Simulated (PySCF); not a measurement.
GaI₃, charge +2, triplet, at a GFN2-xTB geometry of the parent state (such geometries of metal compounds can be far from the true shape) (a state made from the parent by changing its charge; the spin is typed, not shown lowest) (all electrons, no relativity); HF/STO-3G in PySCF.

Input for PySCF:
```python
from pyscf import gto, scf

mol = gto.M(
    atom='''
Ga    0.000000   -0.000000    0.000000
I    -2.100283   -1.458236   -0.047564
I     0.015981    2.258510   -1.199491
I     2.084302   -0.800275    1.247055
''',
    basis='sto-3g',
    charge=2,
    spin=2,
    verbose=4,
)

mf = scf.UHF(mol)
mf.kernel()
```

The log (banner, timings and long lists left out):

```
PySCF version 2.14.0

[INPUT] verbose = 4
[INPUT] num. atoms = 4
[INPUT] num. electrons = 188
[INPUT] charge = 2
[INPUT] spin (= nelec alpha-beta = 2S) = 2
[INPUT] symmetry False subgroup None
[INPUT] Mole.unit = angstrom
[INPUT] Symbol           X                Y                Z      unit          X                Y                Z       unit  Magmom
[INPUT]  1 Ga     0.000000000000   0.000000000000   0.000000000000 AA    0.000000000000   0.000000000000   0.000000000000 Bohr   0.0
[INPUT]  2 I     -2.100283000000  -1.458236000000  -0.047564000000 AA   -3.968959654080  -2.755666664981  -0.089882933389 Bohr   0.0
[INPUT]  3 I      0.015981000000   2.258510000000  -1.199491000000 AA    0.030199713197   4.267965349591  -2.266709478881 Bohr   0.0
[INPUT]  4 I      2.084302000000  -0.800275000000   1.247055000000 AA    3.938759940883  -1.512300574336   2.356592412269 Bohr   0.0

nuclear repulsion = 2026.70378918928
number of shells = 41
number of NR pGTOs = 297
number of NR cGTOs = 99
basis = sto-3g
ecp = {}

******** <class 'pyscf.scf.uhf.UHF'> ********
method = UHF
initial guess = minao
damping factor = 0
level_shift factor = 0
DIIS = <class 'pyscf.scf.diis.CDIIS'>
diis_start_cycle = 1
diis_space = 8
diis_damp = 0
SCF conv_tol = 1e-09
SCF conv_tol_grad = None
SCF max_cycles = 50
direct_scf = True
direct_scf_tol = 1e-13
number electrons alpha = 95  beta = 93
Set gradient conv threshold to 3.16228e-05
init E= -22383.7942723075

cycle= 1 E= -22452.3244074965  delta_E= -68.5  |g|= 0.245  |ddm|= 2.36
cycle= 2 E= -22452.3947826511  delta_E= -0.0704  |g|= 0.0907  |ddm|= 0.792
cycle= 3 E= -22452.4278844946  delta_E= -0.0331  |g|= 0.0588  |ddm|= 0.457
cycle= 4 E= -22452.4483894782  delta_E= -0.0205  |g|= 0.0412  |ddm|= 0.397
cycle= 5 E= -22452.4607855019  delta_E= -0.0124  |g|= 0.0166  |ddm|= 0.417
cycle= 6 E= -22452.4625293628  delta_E= -0.00174  |g|= 0.0109  |ddm|= 0.137
cycle= 7 E= -22452.4632001462  delta_E= -0.000671  |g|= 0.00472  |ddm|= 0.112
cycle= 8 E= -22452.4633131507  delta_E= -0.000113  |g|= 0.00339  |ddm|= 0.0316
cycle= 9 E= -22452.4633955433  delta_E= -8.24e-05  |g|= 0.00248  |ddm|= 0.0332
cycle= 10 E= -22452.4634434067  delta_E= -4.79e-05  |g|= 0.00184  |ddm|= 0.027
cycle= 11 E= -22452.463477159  delta_E= -3.38e-05  |g|= 0.00113  |ddm|= 0.0268
cycle= 12 E= -22452.4634971213  delta_E= -2e-05  |g|= 0.000902  |ddm|= 0.0225
cycle= 13 E= -22452.4635083388  delta_E= -1.12e-05  |g|= 0.000511  |ddm|= 0.0189
cycle= 14 E= -22452.4635128869  delta_E= -4.55e-06  |g|= 0.000356  |ddm|= 0.011
cycle= 15 E= -22452.463515595  delta_E= -2.71e-06  |g|= 0.000175  |ddm|= 0.0123
cycle= 16 E= -22452.4635160135  delta_E= -4.18e-07  |g|= 9.7e-05  |ddm|= 0.00389
cycle= 17 E= -22452.4635161022  delta_E= -8.88e-08  |g|= 7.3e-05  |ddm|= 0.00273
cycle= 18 E= -22452.4635161272  delta_E= -2.5e-08  |g|= 5.98e-05  |ddm|= 0.000702
cycle= 19 E= -22452.463516174  delta_E= -4.68e-08  |g|= 4.77e-05  |ddm|= 0.00105
cycle= 20 E= -22452.4635162256  delta_E= -5.16e-08  |g|= 3.37e-05  |ddm|= 0.00155
cycle= 21 E= -22452.4635162482  delta_E= -2.26e-08  |g|= 2.52e-05  |ddm|= 0.00101
cycle= 22 E= -22452.4635162642  delta_E= -1.6e-08  |g|= 1.42e-05  |ddm|= 0.00121
cycle= 23 E= -22452.4635162682  delta_E= -4.01e-09  |g|= 6.29e-06  |ddm|= 0.000646
cycle= 24 E= -22452.4635162688  delta_E= -6.22e-10  |g|= 2.32e-06  |ddm|= 0.000225
Extra cycle  E= -22452.4635162689  delta_E= -3.64e-11  |g|= 1.83e-06  |ddm|= 8.95e-06
converged SCF energy = -22452.4635162689  <S^2> = 2.0303324  2S+1 = 3.0201539
```
